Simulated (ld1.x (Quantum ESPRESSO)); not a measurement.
## Pseudopotential generation for F: PAW, PW91, scalar-relativistic.

Input for ld1.x (Quantum ESPRESSO) 7.5:

```
&input
   title='F', zed=9., rel=1, dft='PW91', iswitch=3,
   config='[He] 2s2 2p5',
   nld=2, rlderiv=1.05, eminld=-4.0, emaxld=5.0, deld=0.02
 /
 &inputp
   pseudotype=3, lpaw=.true., tm=.true., lloc=-1, rcloc=0.60,
   nlcc=.true., new_core_ps=.true., rcore=0.35,
   which_augfun='GAUSS', rmatch_augfun=0.55,
   file_pseudopw='F.UPF', file_wfcaegen='ae.wfc', file_wfcncgen='nc.wfc', file_beta='beta', file_chi='chi', file_wfcusgen='us.wfc'
 /
4
2S  1  0   2.00   0.00  0.60  0.75  0.0
2S  1  0   0.00  -1.70  0.60  0.75  0.0
2P  2  1   5.00   0.00  0.75  0.95  0.0
2P  2  1   0.00  -0.40  0.75  0.95  0.0
 &test
   configts(1)='2s2 2p5'
 /
```

Command:

```bash
ld1.x < F.in > F.out
```

Resulting log (shortened: banner, matrices, multipoles, cross overlaps and the repeated all-electron block are left out):

```
Program LD1 v.7.5
     --------------------------- All-electron run ----------------------------

     F
     scalar relativistic calculation

     atomic number is  9.00
     dft =PW91   lsd =0 sic =0 latt =0  beta=0.20 tr2=1.0E-14
     Exchange-correlation= PW91
                           (   1   4   2   2   0   0   0)
     mesh =1105 r(mesh) =  99.76081 a.u. xmin = -7.00 dx = 0.01250
     1 Ry =  13.60569312 eV, c = 137.03599908

     n l     nl                  e(Ry)          e(Ha)          e(eV)
     1 0     1S 1( 2.00)       -48.7902       -24.3951      -663.8250
     2 0     2S 1( 2.00)        -2.2010        -1.1005       -29.9461
     2 1     2P 1( 5.00)        -0.8234        -0.4117       -11.2029

     final scf error:  8.6E-15 reached in  23 iterations

     Etot =    -199.621391 Ry,     -99.810696 Ha,   -2715.987389 eV

     Ekin =     199.443714 Ry,      99.721857 Ha,    2713.569962 eV
     Encl =    -477.907427 Ry,    -238.953713 Ha,   -6502.261787 eV
     Eh   =      99.411450 Ry,      49.705725 Ha,    1352.561675 eV
     Exc  =     -20.569128 Ry,     -10.284564 Ha,    -279.857239 eV

     normalization and overlap integrals

     s(1S/1S) =  1.000000  <r> =   0.1763  <r2> =    0.0420  r(max) =   0.1139
     s(2S/2S) =  1.000000  <r> =   1.0035  <r2> =    1.2283  r(max) =   0.7617
     s(2P/2P) =  1.000000  <r> =   1.1040  <r2> =    1.6368  r(max) =   0.7066

     ------------------------ End of All-electron run ------------------------

     --------------------- Generating PAW atomic setup --------------------

      Generating local potential from pseudized AE potential:
      Matching radius rcloc =   0.6000

      Local pseudo, rcloc= 0.593 Estimated cut-off energy=    67.92 Ry

      Computing core charge for nlcc:

       r > 0.35 : true rho core
      Core charge pseudized with two Bessel functions
      Integrated core pseudo-charge :   1.10
      Wfc-us  2S rcutus= 0.743  Estimated cut-off energy=    79.98 Ry
      Wfc-us  2S rcutus= 0.743  Estimated cut-off energy=    80.80 Ry
      Wfc-us  2P rcutus= 0.954  Estimated cut-off energy=    84.23 Ry
      Wfc-us  2P rcutus= 0.954  Estimated cut-off energy=    85.56 Ry

     Required augmentation: GAUSS   radius:    0.550000
     Message from routine us2paw:
     GAUSS augmentation functions are ususally harder than BESSEL; use BESSEL instead unless you have discontinuity in local potential

     Estimated PAW energy =  -59.208331 Ryd

     ------------------- End of pseudopotential generation -------------------

     Computing logarithmic derivative in   1.04765
     Computing logarithmic derivative in   1.04765
     Computing the partial wave expansion
     R is outside the sphere for l=    0 j= 0.00
     R is outside the sphere for l=    0 j= 0.00
     R is outside the sphere for l=    1 j= 0.00
     R is outside the sphere for l=    1 j= 0.00

     ---------------------- Testing the pseudopotential ----------------------

     F
     scalar relativistic calculation

     atomic number is  9.00   valence charge is  7.00
     dft = SLA  PW   GGX  GGC   lsd =0 sic =0 latt =0  beta=0.20 tr2=1.0E-14
     mesh =1105 r(mesh) =  99.76081 xmin = -7.00 dx = 0.01250

     n l     nl             e AE (Ry)        e PS (Ry)    De AE-PS (Ry)
     1 0     2S   1( 2.00)       -2.20100       -2.20105        0.00006
     2 1     2P   1( 5.00)       -0.82340       -0.82341        0.00001

     eps = 6.8E-15  iter =  4

     Etot =    -199.621391 Ry,     -99.810696 Ha,   -2715.987389 eV
     Etotps =   -59.208514 Ry,     -29.604257 Ha,    -805.572866 eV

     Ekin =      50.513233 Ry,      25.256617 Ha,     687.267549 eV
     Encl =    -131.643737 Ry,     -65.821868 Ha,   -1791.104284 eV
     Ehrt =      42.491113 Ry,      21.245556 Ha,     578.121042 eV
     Ecxc =     -20.569123 Ry,     -10.284561 Ha,    -279.857173 eV
     (Ecc =      -3.627266 Ry,      -1.813633 Ha,     -49.351464 eV)

     ---------------------- End of pseudopotential test ----------------------
```

Generation and configuration tests took about 0.77 s on one core of a shared server CPU.

Transferability test of the new file with ld1.x, input:

```
&input
   title='F', zed=9., rel=1, dft='PW91', iswitch=2,
   config='[He] 2s2 2p5'
 /
 &test
   file_pseudo='F.UPF', nconf=8,
   configts(1)='2s2 2p5',
   configts(2)='2s2 2p4',
   configts(3)='2s2 2p3',
   configts(4)='2s2 2p2',
   configts(5)='2s2 2p4.5',
   configts(6)='2s2 2p1',
   configts(7)='2s2 2p5.3',
   configts(8)='2s1 2p5'
 /
```

```bash
ld1.x < F.test.in > F.test.out
```

Pseudopotential blocks of its output, shortened (energy terms left out):

```
     ---------------------- Testing the pseudopotential ----------------------

     n l     nl             e AE (Ry)        e PS (Ry)    De AE-PS (Ry)
     1 0     2S   1( 2.00)       -2.20100       -2.20105        0.00006
     2 1     2P   1( 5.00)       -0.82340       -0.82341        0.00001

     eps = 6.4E-15  iter =  4

     Etot =    -199.621391 Ry,     -99.810696 Ha,   -2715.987389 eV
     Etotps =   -59.208514 Ry,     -29.604257 Ha,    -805.572865 eV

     ---------------------- End of pseudopotential test ----------------------

          ---------------------- Testing the pseudopotential ----------------------

     n l     nl             e AE (Ry)        e PS (Ry)    De AE-PS (Ry)
     1 0     2S   1( 2.00)       -3.48758       -3.48746       -0.00012
     2 1     2P   1( 4.00)       -2.08912       -2.08905       -0.00006

     eps = 9.7E-15  iter = 10

     Etot =    -198.188642 Ry,     -99.094321 Ha,   -2696.493843 eV
     Etotps =   -57.775708 Ry,     -28.887854 Ha,    -786.078558 eV
     dEtot_ae =       1.432749 Ry
     dEtot_ps =       1.432805 Ry,   Delta E=      -0.000056 Ry

     ---------------------- End of pseudopotential test ----------------------

          ---------------------- Testing the pseudopotential ----------------------

     n l     nl             e AE (Ry)        e PS (Ry)    De AE-PS (Ry)
     1 0     2S   1( 2.00)       -5.00309       -5.00283       -0.00026
     2 1     2P   1( 3.00)       -3.61184       -3.61180       -0.00004

     eps = 1.5E-15  iter = 12

     Etot =    -195.358103 Ry,     -97.679051 Ha,   -2657.982393 eV
     Etotps =   -54.945121 Ry,     -27.472560 Ha,    -747.566451 eV
     dEtot_ae =       4.263289 Ry
     dEtot_ps =       4.263393 Ry,   Delta E=      -0.000104 Ry

     ---------------------- End of pseudopotential test ----------------------
```

The test run then stopped with an error in new_paw_hamiltonian: “negative rho”.
